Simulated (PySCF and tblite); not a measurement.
Results of a calculation; reference values are marked as such.
Conformer ensemble of C₇H₁₅B, numbered as in [CH3:1][CH2:2][B:3]1[CH2:4][CH2:5][CH2:6][CH2:7][CH2:8]1

Conformers came from 90 starts (ETKDG and KDG, UFF, GFN2-xTB); geometries are PBE0-D3(BJ)/def2-SVP. Weights use B3LYP-D3(BJ)/def2-SVPD (IEF-PCM, chloroform) energies plus GFN2-xTB zero-point and thermal terms (modes under about 100 cm⁻¹ blended into free rotors). Symmetry numbers and mirror images are counted. Conformers within 3 kcal/mol (GFN2-xTB free energy) were kept, 6 at most. GIAO shieldings: PBE0/pcSseg-1 (IEF-PCM, chloroform). Couplings: B3LYP/pcSseg-1 with pcJ-1 on H, B (gas phase; spin-dipole term only for pairs with B, N, F, Si or P). Couplings are for ¹¹B, ¹H; a prime marks the second kind of pair between the same two sets of atoms. Shifts are against TMS (¹H), TMS (¹³C), BF3·OEt2 (¹¹B) at the same level. Run with PySCF (density fitting) and tblite.

Torsions listed: C1–C2–B3–C4. The 6-ring runs over atoms 3–4–5–6–7–8. Of a mirror pair one member is shown.

```
conformer                                                                    shape   symmetry  E(GFN2) kcal/mol  E(DFT) kcal/mol  G(298.15 K) kcal/mol  weight %  dipole D
        1  6-ring flattened chair (ring torsions 42, -60, 59, -41, 25, -26°); 162°  C1 (pair)              0.00             0.00                  0.00      86.8      0.10
        2   6-ring flattened chair (ring torsions -41, 59, -60, 41, -24, 24°); 91°         Cs              0.34             0.53                  1.13      12.9      0.14
        3         6-ring twist-boat (ring torsions -56, 36, 21, -57, 36, 19°); 10°  C1 (pair)              2.91             3.55                  3.39       0.3      0.09
```

Weights (%) against temperature:

```
 T (K)     1     2    3  S(mix) cal/mol/K
   250  89.3  10.6  0.1              1.92
273.15  88.1  11.8  0.2              1.96
298.15  86.8  12.9  0.3              2.00
323.15  85.6  13.9  0.4              2.04
373.15  83.5  15.6  0.9              2.12
```

Averaged shifts at 298.15 K. ¹H: 1.51 (H5/H7, 4H), 1.47 (H6, 2H), 1.14 (H4/H8, 4H), 1.10 (H2, 2H), 0.96 (H1, 3H) ppm. ¹³C: 30.4 (C6), 27.9 (C4/C8), 26.9 (C5/C7), 24.5 (C2), 9.7 (C1) ppm. ¹¹B: 86.1 (B3) ppm.

Averaged couplings (Hz): ³J(H1,B3) 4.6, ²J(H2,B3) -5.4, ²J(B3,H4) -5.2, ³J(B3,H5) 3.9, ²J(H1,H1) -14.3, ³J(H1,H2) 8.5, ²J(H2,H2) -20.0, ⁴J(H2,H4) 1.3, ⁴J(H2,H4′) 1.9, ²J(H4,H4) -20.3, ³J(H4,H5) 8.4, ³J(H4,H5′) 6.7, ⁴J(H4,H6) -0.5, ⁴J(H4,H6′) 0.9, ⁴J(H4,H8) 4.2, ²J(H5,H5) -15.0, ³J(H5,H6) 3.5, ³J(H5,H6′) 9.1, ⁴J(H5,H7) 0.6, ²J(H6,H6) -15.1.

Coordinates of conformer 1 (Å):

```xyz
23

C     2.982   -0.758    0.516
C     2.126    0.391   -0.001
B     0.558    0.242    0.026
C    -0.349    1.526   -0.097
C    -1.780    1.276   -0.575
C    -2.401    0.049    0.085
C    -1.611   -1.223   -0.207
C    -0.160   -1.137    0.271
H     2.790   -0.956    1.583
H     4.060   -0.555    0.412
H     2.775   -1.696   -0.024
H     2.412    1.347    0.475
H     2.341    0.569   -1.077
H    -0.374    1.896    0.952
H     0.143    2.338   -0.659
H    -1.777    1.123   -1.669
H    -2.414    2.162   -0.400
H    -3.443   -0.073   -0.254
H    -2.452    0.207    1.179
H    -2.120   -2.094    0.237
H    -1.620   -1.396   -1.298
H    -0.129   -1.214    1.381
H     0.438   -1.998   -0.071
```

Shifts are unscaled: against experiment ¹³C can be off by 15 ppm or more and ¹H by 0.8 ppm.

Search and properties took 23 min on 1 thread of Intel Xeon @ 2.50GHz, on a host shared with other jobs (rough), launched as `OMP_NUM_THREADS=1 python ens_run.py task.json out`.
